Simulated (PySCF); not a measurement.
**Shieldings and the share of exact exchange**

Molecule: `[BH2][Ge@H]([Cl])[B](Cl)Cl`, B₂Cl₃GeH₃.

Atom-mapped SMILES (the numbers label the heavy atoms): `[BH2:1][Ge@H:2]([Cl:3])[B:4]([Cl:5])[Cl:6]`. Each H is labelled by its parent atom.

GIAO shieldings (ppm, equivalent atoms averaged) in PySCF on the PBE0-D3(BJ)/def2-SVP geometry, basis pcSseg-1, gas phase, non-relativistic:

```tsv
functional	exact exchange (%)	σ(B1)	σ(Ge2)	σ(Cl5/Cl6)	σ(Cl3)
BLYP	0	-30.9	1298.2	501.8	989.6
BP86	0	-26.0	1313.7	505.9	997.5
PBE	0	-29.4	1321.7	501.3	1000.0
B3LYP	20	-24.6	1355.9	541.5	1019.1
PBE0	25	-20.6	1393.6	551.5	1034.9
BHandHLYP	50	-14.9	1440.0	595.7	1055.1
HF	100	5.4	1573.0	676.4	1101.8
```

(1) Fit each shielding as a line in the percentage of exact exchange.

(2) What does the line predict for mPW1PW91 (25 %), and what does the run give?

Results:

(1) σ(B1) = -29.5 + 0.34 x (rms 1.9 ppm); σ(Ge2) = 1312.3 + 2.61 x (rms 9.5 ppm); σ(Cl5/Cl6) = 504.8 + 1.74 x (rms 2.9 ppm); σ(Cl3) = 998.4 + 1.07 x (rms 5.3 ppm). The functionals also differ in their semilocal parts, which the line can't hold; Hartree–Fock has no correlation at all.

(2) σ(B1): -21.0 predicted, -18.8 computed; σ(Ge2): 1377.5 predicted, 1387.0 computed; σ(Cl5/Cl6): 548.3 predicted, 552.6 computed; σ(Cl3): 1025.2 predicted, 1032.9 computed ppm.

Cost: 8 timed runs behind this (inputs of 9 atoms) took 12 to 24 s of wall time each (median 19 s), on one thread of Arm Neoverse V1. For example: HF/pcSseg-1 NMR shielding, 12 s; PBE0/pcSseg-1 NMR shielding, 19 s; BLYP/pcSseg-1 NMR shielding, 23 s; BP86/pcSseg-1 NMR shielding, 24 s. This isn't a like-for-like benchmark. The hosts were shared with other jobs, which can slow a run.
